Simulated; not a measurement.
Results of a calculation; reference values are marked as such.
Li II, configuration [He]. Level of theory: non-relativistic Kohn-Sham, PBE, spin-polarised, spherical densities, point nucleus (a radial shooting solver on a logarithmic mesh with Libxc functionals).

Normalised radial functions P(r) = r R(r), r in bohr:

r	1s
0.02691	0.2317
0.02892	0.2474
0.03133	0.2661
0.03394	0.2860
0.03677	0.3072
0.03983	0.3298
0.0428	0.3512
0.04637	0.3764
0.05023	0.4031
0.05441	0.4312
0.05848	0.4578
0.06335	0.4887
0.06862	0.5211
0.07434	0.5550
0.08053	0.5902
0.08654	0.6230
0.09375	0.6605
0.1016	0.6991
0.11	0.7386
0.1182	0.7747
0.1281	0.8152
0.1387	0.8558
0.1503	0.8961
0.1628	0.9358
0.175	0.9706
0.1895	1.0078
0.2053	1.0430
0.2224	1.0755
0.239	1.1020
0.259	1.1279
0.2805	1.1492
0.3039	1.1655
0.3292	1.1760
0.3538	1.1802
0.3832	1.1783
0.4151	1.1693
0.4497	1.1527
0.4833	1.1311
0.5236	1.0998
0.5672	1.0608
0.6144	1.0145
0.6656	0.9613
0.7153	0.9081
0.7748	0.8440
0.8394	0.7757
0.9093	0.7044
0.9771	0.6388
1.059	0.5656
1.147	0.4935
1.242	0.4238
1.346	0.3577
1.446	0.3023
1.567	0.2459
1.697	0.1957
1.838	0.1521
1.976	0.1186
2.14	0.0876
2.318	0.0628

1s: eigenvalue -60.409 eV, 0 radial nodes, <r> = 0.579 bohr, 90 % of the charge inside 1.05 bohr.

Time and hardware: the run behind this needed 0.03 s of wall time on one thread of Arm Neoverse V2. The host was shared with other jobs, which can slow a run.
